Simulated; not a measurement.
Input (B2PLYP/def2-TZVPD):

Input:
```yaml
crystal:
  periodic: [false, false, false]
  atoms:
    - {symbol: Se, position_ang: [-0.00812663, -0.28330172, 0.07847759]}
    - {symbol: F, position_ang: [1.93385004, -0.25006775, 0.02401380]}
    - {symbol: F, position_ang: [0.04141530, 1.44377429, -0.39994083]}
    - {symbol: F, position_ang: [-1.94456472, -0.12345560, 0.07945614]}
basis:
  gaussian:
    orbitals: def2-TZVPD
hamiltonian:
  xc: {name: B2PLYP}
total_charge: -1
magnetization: {spin_polarized: false}
correlation: {electrons: outside_noble_gas}
```

Output:

```
Functional definition: B2PLYP
integrals: 0.25 GiB planned
1144 factors; integrals over basis functions are off by at most 1.3e-3 eV
mean field: 0.83 GiB planned
mean field evaluation 1: about -73479.7982 eV, gradient 3.0e1 eV
mean field evaluation 2: about -73480.0148 eV, gradient 3.0e1 eV
mean field evaluation 4: about -73481.7046 eV, gradient 5.8e0 eV
mean field evaluation 8: about -73481.7585 eV, gradient 3.5e-1 eV
mean field evaluation 16: about -73481.7587 eV, gradient 4.1e-5 eV
mean field -73481.75868416 eV, -2700.4048239178 hartree, gradient 3.9e-6 eV, S^2 0.000000; 0 other end points of the search recorded, 0 dependent functions left out
17 core orbitals not correlated
reference -73481.75884957 eV, -2700.4048299967 hartree; 14, 14 occupied and 146, 146 virtual orbitals, 1144 factors
second order -31.56524833 eV of doubles, -0.00000000 eV of singles
Total energy: -73490.28146662 eV, -2700.7180303964 hartree
```
